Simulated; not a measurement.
Values are calculated unless marked as measured or tabulated.
All-electron atom: the astatine ion At2+ in [Hg] 6p3.

Code: a radial shooting solver on a logarithmic mesh with Libxc functionals. Model: scalar-relativistic Kohn-Sham, LDA (Slater exchange, Perdew-Wang correlation), spin-polarised, spherical densities, finite nucleus; open shells are filled with parallel spins first (spin-orbit coupling, left out, can overturn this in heavy ions); Fermi nuclear charge, rms radius 5.5391 fm; hard spherical wall at 12 bohr.

Energy parts (hartree):
part                       energy
total                 -22846.9634
kinetic                26075.1859
electron-nucleus      -57182.0900
Hartree                 8658.5397
exchange-correlation    -398.5990

Orbitals (lengths in bohr, moments of r in powers of bohr; <r^-3> diverges for s and p1/2):
1s up: occ. 1; eigenvalue (hartree) -3520.692
1s down: occ. 1; eigenvalue (hartree) -3520.689
2s up: occ. 1; eigenvalue (hartree) -638.9650
2s down: occ. 1; eigenvalue (hartree) -638.9637
2p up: occ. 3; eigenvalue (hartree) -544.0246; <r^-3> 34150
2p down: occ. 3; eigenvalue (hartree) -544.0227; <r^-3> 34150
3s up: occ. 1; eigenvalue (hartree) -156.4271
3s down: occ. 1; eigenvalue (hartree) -156.4255
3p up: occ. 3; eigenvalue (hartree) -129.4789; <r^-3> 8029
3p down: occ. 3; eigenvalue (hartree) -129.4771; <r^-3> 8029
3d up: occ. 5; eigenvalue (hartree) -103.1367; <r^-3> 952.2
3d down: occ. 5; eigenvalue (hartree) -103.1351; <r^-3> 952.2
4s up: occ. 1; eigenvalue (hartree) -37.34969
4s down: occ. 1; eigenvalue (hartree) -37.34710
4p up: occ. 3; eigenvalue (hartree) -28.51757; <r^-3> 2019
4p down: occ. 3; eigenvalue (hartree) -28.51476; <r^-3> 2019
4d up: occ. 5; eigenvalue (hartree) -18.65994; <r^-3> 213.8
4d down: occ. 5; eigenvalue (hartree) -18.65686; <r^-3> 213.8
4f up: occ. 7; eigenvalue (hartree) -7.86751; <r^-3> 45.02
4f down: occ. 7; eigenvalue (hartree) -7.86417; <r^-3> 45.03
5s up: occ. 1; eigenvalue (hartree) -7.56081
5s down: occ. 1; eigenvalue (hartree) -7.55375
5p up: occ. 3; eigenvalue (hartree) -5.00162; <r^-3> 412.9
5p down: occ. 3; eigenvalue (hartree) -4.99346; <r^-3> 413.4
5d up: occ. 5; eigenvalue (hartree) -2.16537; <r^-3> 31.10
5d down: occ. 5; eigenvalue (hartree) -2.14812; <r^-3> 31.47
6s up: occ. 1; eigenvalue (hartree) -1.40580
6s down: occ. 1; eigenvalue (hartree) -1.34163
6p up: occ. 3; eigenvalue (hartree) -0.88647; <r^-3> 52.28
6p down: occ. 0; eigenvalue (hartree) -0.81439; <r^-3> 52.47
7s up: occ. 0; eigenvalue (hartree) -0.42075
7s down: occ. 0; eigenvalue (hartree) -0.39383
6d up: occ. 0; eigenvalue (hartree) -0.39340; <r^-3> 2.614
6d down: occ. 0; eigenvalue (hartree) -0.34613; <r^-3> 2.084
5f up: occ. 0; eigenvalue (hartree) -0.22201; <r^-3> 0.4303
5f down: occ. 0; eigenvalue (hartree) -0.18283; <r^-3> 0.2986

The highest occupied level is 6p up at -24.122 eV. The spin density at the nucleus is -19.09 e/bohr^3 (1s -1.40, 2s 0.39, 3s 0.30, 4s -0.08, 5s -0.26, 6s -18.04).

Run time: the run behind this took 0.32 s on one thread (processor not recorded).
